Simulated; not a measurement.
`NC([SiH3])[SiH2]O` + `B[SiH](O)[SiH3]` → `B[SiH]([SiH3])O[SiH3]` + `NC[SiH2]O`  (ligand exchange at the Si–C bond)

Isolated molecules relaxed with PBE0-D4/def2-TZVP; ΔE leaves out vibrations. CBS: MP2 limit from def2 TZ/QZ plus the TZ coupled-cluster correction, frozen cores. Each species was taken in one conformer, which may not be the lowest.

```json
{"level": "CCSD/def2-TZVPP", "ΔE (kJ/mol)": "-119.1"}
{"level": "SCS-MP2/def2-QZVPP", "ΔE (kJ/mol)": "-121.7"}
```

What does CCSD(T)/CBS give? (Estimate.)

The program gave: -114.5 kJ/mol. The listed levels differ from it by -4.6, -7.2 kJ/mol.

Largest T1 diagnostic among the species: 0.014.

In def2-TZVPP, CCSD(T) changes the Hartree–Fock value by +26.9 kJ/mol (the triples alone add +4.1 kJ/mol) and MP2 changes it by +26.1 kJ/mol. From PBE to PBE0 (25 % exact exchange), in def2-TZVPP and without D4, ΔE moves by −7.6 kJ/mol.

CCSD(T)/CBS has its own doubt, a few kJ/mol and more with outer-core shells, so smaller differences from it don't rank the levels.

Wall times of runs on species here (11 to 14 atoms): PBE0-D4/def2-TZVPP single point (4 runs), 3.3 to 5.5 s each; CCSD(T)/def2-TZVPP single point (4 runs), 6.1 to 18 min each. They ran on 2 to 4 threads of Arm Neoverse V2 or Intel Xeon Platinum 8375C. The hosts were shared, so the times are rough. The program was a development build.
